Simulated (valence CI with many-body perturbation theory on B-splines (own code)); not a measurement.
# Which ion has this spectrum?

A relativistic CI+MBPT calculation for an atom or ion with 13 electrons gives these levels (× 10³ cm⁻¹):

```
  J  Parity       E     g
1/2     odd    0.00  0.64
1/2    even  1847.8  2.04
3/2     odd  7203.6  1.31
3/2    even  8725.3  1.60
5/2    even  8917.2  1.32
3/2    even  9100.1  0.97
1/2    even  9228.2  1.29
3/2    even  9624.7  0.83
3/2     odd   10842  0.72
3/2     odd   11000  1.05
5/2    even   11053  1.18
5/2     odd   11062  1.00
1/2     odd   11345  0.41
3/2     odd   11454  1.26
```

The energies are calculated, and their last digits are not significant.

Q: Which is it?
A. Rn73+
B. Pa78+
C. Ac76+
D. U79+

A: C. Ac76+, ground level (3s^2 3p1/2) J=1/2.

The calculation behind this took 70 s of wall time on one thread of Intel Xeon Platinum 8488C (Sapphire Rapids). The host was shared with other jobs, which can slow a run.
